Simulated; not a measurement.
Computed with an electronic-structure code on PBE0-D4/def2-TZVP structures; ΔE is electronic, products minus reactants. CCSD(T)/CBS is the MP2 limit (def2-TZVPP, def2-QZVPP) plus CCSD(T) − MP2 in def2-TZVPP, frozen cores. Functionals use def2-TZVPP. Each species was taken in one conformer, which may not be the lowest.

Consider the ligand exchange at a B–C bond: `BC1[SiH2][SiH2]1` + `CNCF` → `BN(C)CF` + `C1[SiH2][SiH2]1`.

| species | ωB97X-V energy (Eh) |
| --- | --- |
| `BC1[SiH2][SiH2]1` | -646.03212 |
| `CNCF` | -234.43506 |
| `BN(C)CF` | -259.91610 |
| `C1[SiH2][SiH2]1` | -620.58368 |

**Question.** Work out ΔE.

**Answer.** ΔE = (-259.91610) + (-620.58368) − (-646.03212) − (-234.43506) = -0.03260 Eh = -20.5 kcal/mol. CCSD(T)/CBS gives -20.2 kcal/mol.

Largest T1 diagnostic among the species: 0.014.

In def2-TZVPP, CCSD(T) changes the Hartree–Fock value by +1.4 kcal/mol (the triples alone add +0.4 kcal/mol) and MP2 changes it by +2.2 kcal/mol.

Wall-clock times of runs on species here: CCSD(T)/def2-TZVPP single point (4 runs), 31 s to 7.1 min each. They ran on 2 to 4 threads of AMD EPYC 7B13 or Arm Neoverse V2. Shared hosts; development build.
